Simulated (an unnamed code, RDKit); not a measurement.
System: hydrogen telluride, H$_{2}$Te, charge 0, multiplicity 1. SMILES: [TeH2]

Atoms: Te1, H2, H3. Bonds: Te1-H2, Te1-H3.

Optimised bond lengths (Å) and angles (degrees) at several levels: UFF with RDKit; HF/def2-TZVP with the unnamed code; SVWN5/def2-TZVP with the unnamed code; r2SCAN/def2-TZVP with the unnamed code; PBE0/def2-TZVP with the unnamed code; wB97X-V/def2-TZVP with the unnamed code; MP2/def2-TZVP with the unnamed code.

```csv
coordinate,UFF,HF/def2-TZVP,SVWN5/def2-TZVP,r2SCAN/def2-TZVP,PBE0/def2-TZVP,wB97X-V/def2-TZVP,MP2/def2-TZVP
Te1-H2,1.736,1.643,1.665,1.656,1.656,1.649,1.650
H2-Te1-H3,90.3,92.3,89.4,90.0,90.3,90.9,90.7
```
